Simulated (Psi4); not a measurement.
gallium atom (Ga), doublet.

The Psi4 input:
```
memory 2 GB

molecule mol {
0 2
  Ga    0.000000    0.000000    0.000000
}

set basis 3-21g
set reference uks

energy('pbe')
print_variables()
```

**Question.** What is the computed number of basis functions (PBE/3-21G (Psi4 1.11))?

**Answer.** 23

**Question.** Estimate the <S^2> that PBE/3-21G returns for this input.

**Answer.** 0.750

**Question.** What is the computed total energy (PBE/3-21G)?

**Answer.** -1915.0384 Eh

These values belong to the state on which the SCF converged, which isn't shown to be the lowest.
